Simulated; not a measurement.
Consider the formal exchange of groups at the Al–Si bond: `C=[N][AlH][SiH3]` + `CCOC=O` → `C=[N][AlH][CH2]C` + `O=CO[SiH3]`.

Calculated with an electronic-structure code (gas phase, PBE0-D4/def2-TZVP geometries, no zero-point term in ΔE). CCSD(T)/CBS is the MP2 limit (def2-TZVPP, def2-QZVPP) plus CCSD(T) − MP2 in def2-TZVPP, frozen cores. DFT in def2-TZVPP. B3LYP here is the variant with VWN-RPA as its local correlation; programs differ in this. One conformer a species, not always the lowest.

```tsv
level	ΔE (kJ/mol)
r2SCAN-D4	-114.3
B3LYP-D4	-118.7
PBE0	-105.9
MP2/CBS(def2)	-139.4
```

(1) What does CCSD(T)/CBS give? (An estimate is asked.)

Largest T1 diagnostic among the species: 0.016.

## Answers

(1) The calculation gave: -124.3 kJ/mol. The listed levels differ from it by 10.0, 5.6, 18.4, -15.1 kJ/mol.

From PBE to PBE0 (25 % exact exchange), in def2-TZVPP and without D4, ΔE moves by −7.6 kJ/mol.

CCSD(T)/CBS has its own doubt, a few kJ/mol and more with outer-core shells, so smaller differences from it don't rank the levels.

Wall times of runs on species here (8 to 13 atoms): PBE0-D4/def2-TZVPP single point (4 runs), 1.6 to 3.1 s each; PBE0-D4/def2-TZVP vibrational analysis (3 runs), 78 s to 3.2 min each. They ran on 2 to 4 threads of various Arm Neoverse and Intel Xeon processors. The hosts were shared, and the program was a development build.
